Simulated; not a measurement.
`CB[BH][GaH2]` + SiH₄ → `[SiH3][BH][GaH2]` + `BC`  (formal exchange of groups at a B–B bond)

Isolated molecules relaxed with PBE0-D4/def2-TZVP; ΔE leaves out vibrations. CBS: MP2 limit from def2 TZ/QZ plus the TZ coupled-cluster correction, frozen cores. This one scheme is used for every species. DFT in def2-TZVPP. For Ga outer-core shells are correlated without core-valence functions, which leaves a few kJ/mol of doubt a bond. Scalar relativity is left out up to krypton. Each species was taken in one conformer, which may not be the lowest.

```csv
level,ΔE (kJ/mol)
BHLYP,28.7
CCSD/CBS(def2),24.3
```

(1) What does CCSD(T)/CBS give? (Estimate.)

Largest T1 diagnostic among the species: 0.015.

Results:

(1) The program gave: +25.4 kJ/mol. The listed levels differ from it by 3.3, -1.1 kJ/mol.

From r2SCAN to r2SCAN0 (25 % exact exchange), in def2-TZVPP and without D4, ΔE moves by −3.6 kJ/mol. Leaving LDA and LC-ωPBE aside and taking each functional with its dispersion term where it has one, the values, not all of them listed here, spread over 8.9 kJ/mol, from PBE-QIDH to B97M-V. LDA lies +5.9 kJ/mol from PBE without D4. In def2-TZVPP, CCSD(T) changes the Hartree–Fock value by +5.8 kJ/mol (the triples alone add +1.2 kJ/mol) and MP2 changes it by +7.0 kJ/mol.

CCSD(T)/CBS has its own doubt, a few kJ/mol and more with outer-core shells, so smaller differences from it don't rank the levels.

Wall times of runs on species here (5 to 11 atoms): PBE0-D4/def2-TZVPP single point (4 runs), 0.45 to 2.9 s each; B97M-V/def2-TZVPP single point (4 runs), 2 to 9.5 s each; CCSD(T)/def2-TZVPP single point (4 runs), 1 s to 2.1 min each; PBE0-D4/def2-TZVP vibrational analysis (4 runs), 9 s to 2.2 min each. They ran on 2 to 4 threads of AMD EPYC 9R45 or Arm Neoverse V1 (where recorded). Some hosts were shared, and the program was a development build.
